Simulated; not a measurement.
Program: an electronic-structure code. Geometries: PBE0-D4/def2-TZVP. ΔE: electronic, gas phase. CCSD(T)/CBS is the MP2 limit (def2-TZVPP, def2-QZVPP) plus CCSD(T) − MP2 in def2-TZVPP, frozen cores. This one scheme is used for every species. Functionals use def2-TZVPP. B3LYP here is the variant with VWN-RPA as its local correlation; programs differ in this. For Se outer-core shells are correlated without core-valence functions, which leaves a few kJ/mol of doubt a bond. Scalar relativity is left out up to krypton. One conformer a species, not always the lowest.

`C#CN[SiH3]` + `N=C[SeH]` → `[SiH3]/N=C\[SeH]` + `C#CN`  (ligand exchange at the Si–N bond)

```csv
level,ΔE (kJ/mol)
PBE-D4,-3.1
B3LYP-D4,0.7
ωB97X-V,7.4
B3LYP,3.5
HF/def2-TZVPP,12.9
MP2/def2-TZVPP,4.9
CCSD/def2-TZVPP,9.4
CCSD/CBS(def2),8.0
```

Q: What does CCSD(T)/CBS give? (Best estimate.)

A: Computed: +5.3 kJ/mol. The listed levels differ from it by -8.4, -4.6, 2.1, -1.8, 7.6, -0.4, 4.1, 2.7 kJ/mol.

Largest T1 diagnostic among the species: 0.013.

From PBE to PBE0 (25 % exact exchange), in def2-TZVPP and without D4, ΔE moves by +4.4 kJ/mol. In def2-TZVPP, CCSD(T) changes the Hartree–Fock value by −6.2 kJ/mol (the triples alone add −2.7 kJ/mol) and MP2 changes it by −8.1 kJ/mol.

CCSD(T)/CBS has its own doubt, a few kJ/mol and more with outer-core shells, so smaller differences from it don't rank the levels.

Wall-clock times of runs on species here (6 to 9 atoms): PBE-D4/def2-TZVPP single point (4 runs), 0.6 to 2.5 s each on 2 to 4 threads; CCSD(T)/def2-QZVPP single point, 2.9 min on 2 threads. They ran on various AMD EPYC and Arm Neoverse processors (where recorded). Some hosts were shared, and the program was a development build.
